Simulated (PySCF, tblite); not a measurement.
Isomers of C7H13P, one GFN2-xTB conformer each. Single-point energies are computed at PBE0/pcSseg-1 (PySCF, gas phase, no added dispersion term), electronic only.

Question: Rank them by PBE0/pcSseg-1 energy, lowest first (kJ/mol).
A. `CC=C=PC(C)(C)C`
B. `[CH2:1]=[C:2]([CH3:3])[P:4]([CH3:5])[CH:6]1[CH2:7][CH2:8]1` with C1–C2–P4–C5 -26°, C2–P4–C6–C7 -101°
C. `[CH3:1][CH2:2][P:3]1[CH:4]=[C:5]([CH3:6])[CH2:7][CH2:8]1` with C1–C2–P3–C4 78°, C2–P3–C4–C5 90°, C4–C5–C7–C8 13°, C5–C7–C8–P3 -19°, C2–P3–C8–C7 -82°
D. `C([PH](C=C)(C=C)C)=C`
E. `[CH3:1][C:2]1=[C:3]([CH3:4])[P:5]1[CH:6]([CH3:7])[CH3:8]` with C3–P5–C6–C7 102°
F. `[CH2:1]=[CH:2][CH2:3][P:4]([CH:5]=[CH2:6])[CH2:7][CH3:8]` with C1–C2–C3–P4 116°, C2–C3–P4–C5 -169°, C3–P4–C5–C6 -123°, C3–P4–C7–C8 -170°
G. `C#CP(C)C(C)(C)C`
H. `[CH:1]#[C:2][P@@:3](=[CH2:4])([CH3:5])[CH:6]([CH3:7])[CH3:8]` with C2–P3–C6–C7 69°

Answer: C (0.0), B (110.2), F (119.9), E (120.9), A (131.5), G (153.6), H (322.8), D (404.6).

Neighbours about 10 kJ/mol apart or less (C=C(C)P(C)C1CC1 and C=CCP(C=C)CC; C=CCP(C=C)CC and CC1=C(C)P1C(C)C) can change places with a better method, another conformer or zero-point energy. GFN2-xTB itself gives, in the same order: 0.0, 115.7, 158.7, 138.8, 139.3, 154.0, 312.2, 372.5. Both levels put the same isomer lowest; measured from each level's own lowest isomer, the values differ by up to 38.8 kJ/mol (C=CCP(C=C)CC: 158.7 against 119.9).

Which frontier levels, dipoles and rotational constants go with these structures?

| SMILES | HOMO (eV, PBE0/pcSseg-1) | LUMO (eV) | dipole (D) | A, B, C (MHz) |
| --- | --- | --- | --- | --- |
| CCP1C=C(C)CC1 | -6.20 | 0.07 | 1.96 | 2708, 1209, 1010 |
| C=C(C)P(C)C1CC1 | -6.43 | 0.21 | 1.17 | 2511, 1345, 972.6 |
| C=CCP(C=C)CC | -6.71 | -0.28 | 1.06 | 2286, 1111, 826.5 |
| CC1=C(C)P1C(C)C | -6.03 | 0.45 | 2.02 | 2235, 1230, 925.5 |
| CC=C=PC(C)(C)C | -6.73 | -1.17 | 1.72 | 2974, 962.6, 902.5 |
| C#CP(C)C(C)(C)C | -6.61 | 0.22 | 1.36 | 2212, 1430, 1164 |
| C#C[P@@](=C)(C)C(C)C | -5.24 | -0.10 | 3.28 | 1815, 1464, 1313 |
| C=C[PH](C)(C=C)C=C | -5.99 | -0.65 | 0.12 | 1719, 1436, 1256 |

What happens when harmonic zero-point energies from GFN2-xTB frequencies are added?

```
              SMILES  ZPE (kJ/mol)  electronic (kJ/mol)  with ZPE (kJ/mol)
       CCP1C=C(C)CC1         472.9                  0.0                0.0
     C=C(C)P(C)C1CC1         466.0                110.2              103.3
        C=CCP(C=C)CC         461.8                119.9              108.8
     CC1=C(C)P1C(C)C         466.5                120.9              114.5
      CC=C=PC(C)(C)C         468.3                131.5              126.8
     C#CP(C)C(C)(C)C         462.7                153.6              143.3
C#C[P@@](=C)(C)C(C)C         451.9                322.8              301.7
  C=C[PH](C)(C=C)C=C         445.0                404.6              376.7
```

The zero-point energies span 27.9 kJ/mol. The order is unchanged.

Wall times with 21 atoms in the input, where recorded: PBE0/pcSseg-1 NMR shielding in PySCF (8 runs), 38 s to 2.1 min each. They ran on one thread of various Arm Neoverse and Intel Xeon processors (where recorded). Some hosts were shared, so the times are rough.
